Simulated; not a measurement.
The numbers below are computed, except where a source is named.
Species: Fl. Configuration: [Rn] 5f14 6d10 7s2 7p2 (a chosen configuration; the ground configuration is not known).

Level of theory: scalar-relativistic Kohn-Sham, r2SCAN, spin-polarised, spherical densities, finite nucleus; open shells are filled with parallel spins first (spin-orbit coupling, left out, can overturn this in heavy ions); meta-GGA in the generalised Kohn-Sham scheme; Fermi nuclear charge, rms radius 6.1 fm (estimated from 0.836 A^(1/3) + 0.57 fm) (a radial shooting solver on a logarithmic mesh with Libxc functionals).

Energy parts (hartree):
| part | energy |
|---|---|
| total | -49237.3133 |
| kinetic | 66244.5027 |
| electron-nucleus | -132182.0677 |
| Hartree | 17405.8625 |
| exchange-correlation | -705.6109 |

Orbitals (lengths in bohr, moments of r in powers of bohr; r(max) is where P^2 peaks; r(90%) holds 90 % of the orbital's charge):
| orbital | occ. | eigenvalue (hartree) | r(max) | <r^4> | r(90%) | <1/r> |
|---|---|---|---|---|---|---|
| 1s up | 1 | -7424.340 | 0.005005 | 5.537e-08 | 0.0181 | 196.4 |
| 1s down | 1 | -7424.339 | 0.005005 | 5.537e-08 | 0.0181 | 196.4 |
| 2s down | 1 | -1526.964 | 0.03306 | 6.644e-06 | 0.0631 | 46.36 |
| 2s up | 1 | -1526.964 | 0.03306 | 6.644e-06 | 0.0631 | 46.36 |
| 2p up | 3 | -1131.599 | 0.03107 | 8.425e-06 | 0.0669 | 32.17 |
| 2p down | 3 | -1131.599 | 0.03107 | 8.425e-06 | 0.0669 | 32.17 |
| 3s up | 1 | -411.8988 | 0.09611 | 0.0002377 | 0.154 | 16.42 |
| 3s down | 1 | -411.8986 | 0.09611 | 0.0002377 | 0.154 | 16.42 |
| 3p up | 3 | -306.5097 | 0.1053 | 0.0003653 | 0.172 | 12.61 |
| 3p down | 3 | -306.5095 | 0.1053 | 0.0003653 | 0.172 | 12.61 |
| 3d up | 5 | -244.7956 | 0.08761 | 0.0002979 | 0.164 | 11.29 |
| 3d down | 5 | -244.7955 | 0.08761 | 0.0002979 | 0.164 | 11.29 |
| 4s up | 1 | -119.1514 | 0.2134 | 0.004420 | 0.317 | 7.154 |
| 4s down | 1 | -119.1511 | 0.2134 | 0.004419 | 0.317 | 7.154 |
| 4p up | 3 | -85.03372 | 0.2403 | 0.007363 | 0.361 | 5.751 |
| 4p down | 3 | -85.03341 | 0.2403 | 0.007363 | 0.361 | 5.751 |
| 4d up | 5 | -61.47836 | 0.2434 | 0.009006 | 0.381 | 5.127 |
| 4d down | 5 | -61.47804 | 0.2434 | 0.009005 | 0.381 | 5.127 |
| 4f up | 7 | -39.97541 | 0.2051 | 0.008111 | 0.373 | 4.754 |
| 4f down | 7 | -39.97510 | 0.2051 | 0.008111 | 0.373 | 4.754 |
| 5s up | 1 | -31.55152 | 0.4253 | 0.06384 | 0.616 | 3.376 |
| 5s down | 1 | -31.55056 | 0.4253 | 0.06384 | 0.616 | 3.376 |
| 5p up | 3 | -20.23261 | 0.4891 | 0.1180 | 0.719 | 2.743 |
| 5p down | 3 | -20.23194 | 0.4891 | 0.1180 | 0.719 | 2.743 |
| 5d up | 5 | -11.57652 | 0.5368 | 0.1996 | 0.822 | 2.350 |
| 5d down | 5 | -11.57571 | 0.5368 | 0.1996 | 0.822 | 2.350 |
| 6s up | 1 | -6.04288 | 0.8368 | 1.069 | 1.25 | 1.558 |
| 6s down | 1 | -6.04036 | 0.8368 | 1.071 | 1.25 | 1.558 |
| 5f up | 7 | -3.66801 | 0.5875 | 0.4512 | 1.01 | 1.926 |
| 5f down | 7 | -3.66680 | 0.5874 | 0.4512 | 1.01 | 1.926 |
| 6p up | 3 | -2.90902 | 1.017 | 2.735 | 1.58 | 1.191 |
| 6p down | 3 | -2.90899 | 1.017 | 2.730 | 1.58 | 1.191 |
| 6d up | 5 | -0.64901 | 1.293 | 13.27 | 2.33 | 0.8360 |
| 6d down | 5 | -0.64238 | 1.292 | 11.93 | 2.28 | 0.8448 |
| 7s up | 1 | -0.59969 | 1.901 | 47.00 | 3.22 | 0.5842 |
| 7s down | 1 | -0.56348 | 1.872 | 39.39 | 3.08 | 0.6054 |
| 7p up | 2 | -0.14182 | 2.837 | 336.0 | 5.28 | 0.3575 |

The highest occupied level is 7p up at -3.859 eV. The electron density at the nucleus is 4.886e+07 e/bohr^3 (large components only). Summed over all electrons, <r^2> = 92.02 bohr^2, which gives a Langevin (diamagnetic) susceptibility term of -72.9 x 10^-6 cm^3/mol. Spin moment in Bohr magnetons: 2. The spin density at the nucleus is -240.0 e/bohr^3 (1s -4.0, 2s 2.5, 3s 1.5, 4s 0.5, 5s 1.7, 6s 6.5, 7s -248.8).

Run time: the calculation behind this took 0.34 s of wall time on one thread of Intel Xeon Platinum 8375C. The host was shared, so the time is rough.
